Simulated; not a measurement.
Consider the redistribution: `O[SiH](O)/C=C\[SiH2]F` + `F[SiH2][SiH3]` → `O[SiH](O)[SiH3]` + `F[SiH2]/C=C\[SiH2]F`.

Program: an electronic-structure code. Geometries: PBE0-D4/def2-TZVP. ΔE: electronic, gas phase. CCSD(T)/CBS is the MP2 limit (def2-TZVPP, def2-QZVPP) plus CCSD(T) − MP2 in def2-TZVPP, frozen cores. This one scheme is used for every species. Double bonds are as drawn, so ΔE can hold a change between cis and trans. DFT in def2-TZVPP. B3LYP here is the variant with VWN-RPA as its local correlation; programs differ in this. Each species was taken in one conformer, which may not be the lowest.

| level | ΔE (kcal/mol) | difference from CCSD(T)/CBS |
| --- | --- | --- |
| PBE-D4 | 3.1 | -0.2 |
| r2SCAN-D4 | 3.2 | -0.1 |
| PBE0-D4 | 3.5 | 0.2 |
| B3LYP-D4 | 3.1 | -0.2 |
| ωB97X-V | 3.3 | 0.0 |
| ωB97M-V | 3.7 | 0.4 |
| B2PLYP | 2.9 | -0.4 |
| PBE | 2.8 | -0.5 |
| r2SCAN | 3.1 | -0.2 |
| PBE0 | 3.2 | -0.1 |
| B3LYP | 2.5 | -0.8 |
| HF/def2-TZVPP | 2.5 | -0.8 |
| MP2/def2-TZVPP | 3.4 | 0.1 |
| SCS-MP2/def2-TZVPP | 3.0 | -0.3 |
| CCSD/def2-TZVPP | 3.3 | 0.0 |
| CCSD(T)/def2-TZVPP | 3.4 | 0.1 |
| HF/def2-QZVPP | 2.5 | -0.8 |
| MP2/def2-QZVPP | 3.4 | 0.1 |
| SCS-MP2/def2-QZVPP | 3.0 | -0.3 |
| HF/CBS(def2) | 2.5 | -0.8 |
| MP2/CBS(def2) | 3.4 | 0.1 |
| CCSD/CBS(def2) | 3.2 | -0.1 |
| CCSD(T)/CBS | 3.3 | 0 |

Largest T1 diagnostic among the species: 0.013.

In def2-TZVPP, CCSD(T) changes the Hartree–Fock value by +0.8 kcal/mol (the triples alone add +0.1 kcal/mol) and MP2 changes it by +0.9 kcal/mol.

CCSD(T)/CBS has its own doubt, a few kJ/mol and more with outer-core shells, so smaller differences from it don't rank the levels.

Wall times of runs on species here (8 to 14 atoms): PBE-D4/def2-TZVPP single point (4 runs), 1.4 to 3.1 s each on 2 threads, plus one NVIDIA H100 GPU for 2 of the runs; PBE0-D4/def2-TZVP vibrational analysis (2 runs), 40 to 72 s each on 2 threads, plus one NVIDIA H100 GPU for one of the runs. The processor was AMD EPYC 7R13 (where recorded). Some hosts and some GPUs were shared with other jobs. The program was a development build.
